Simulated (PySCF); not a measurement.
A series of related molecules.

All values: CAM-B3LYP/def2-SVPD (PySCF) at GFN2-xTB geometries, gas phase, one conformer each. Core orbitals are frozen in the response; Δα² is half the sum of the squared differences of the principal polarisabilities.

Task: Rank by dipole moment, lowest first.
A. `C#Cc1cnncc1Cl`
B. `C#Cc1cnncc1C#N`
C. `[CH:1]#[C:2][c:3]1[cH:4][n:5][n:6][cH:7][c:8]1[CH:9]=[O:10]` with C7–C8–C9–O10 0°
D. `C#Cc1cnncc1F`

Result: B (2.81 D), D (3.18 D), A (3.42 D), C (4.62 D).

Task: Rank by HOMO energy, lowest first.
A. `C#Cc1cnncc1C=C`
B. `C#Cc1cnncc1C#N`
C. `C#CC1=C(Cl)C=NN=C1`

Result: B (-8.88 eV), C (-8.52 eV), A (-8.20 eV).

Task: Rank by mean static polarisability, highest first.
A. `C#CC1=C(Cl)C=NN=C1`
B. `C#Cc1cnncc1F`
C. `C#Cc1cnncc1C#N`
D. `C#Cc1cnncc1C=C`

Result: D (16.10 Å³), C (14.34 Å³), A (14.06 Å³), B (12.12 Å³).

All values together:

```csv
SMILES,formula,μ (D),HOMO (eV),LUMO (eV),α (Å³),Δα (Å³),electrons,α per electron (Å³)
C#Cc1cnncc1F,C6H3FN2,3.18,-8.57,-1.25,12.12,9.62,62,0.196
C#Cc1cnncc1C#N,C7H3N3,2.81,-8.88,-2.05,14.34,10.34,66,0.217
C#Cc1cnncc1C=O,C7H4N2O,4.62,-8.58,-2.11,14.28,10.44,68,0.210
C#Cc1cnncc1Cl,C6H3ClN2,3.42,-8.52,-1.31,14.06,9.75,70,0.201
C#Cc1cnncc1C=C,C8H6N2,4.60,-8.20,-1.28,16.10,11.31,68,0.237
```

Conformers: `[CH:1]#[C:2][c:3]1[cH:4][n:5][n:6][cH:7][c:8]1[CH:9]=[O:10]` with C7–C8–C9–O10 0°; `[CH:1]#[C:2][c:3]1[cH:4][n:5][n:6][cH:7][c:8]1[CH:9]=[CH2:10]` with C7–C8–C9–C10 -13°.

Time and hardware: 5 timed runs behind this (TDDFT CAM-B3LYP/def2-SVPD; inputs of 12 to 16 atoms) needed 35 s to 1.8 min of wall time each (median 64 s), on one thread of various Arm Neoverse processors (where recorded). Some hosts were shared, so the times are rough.
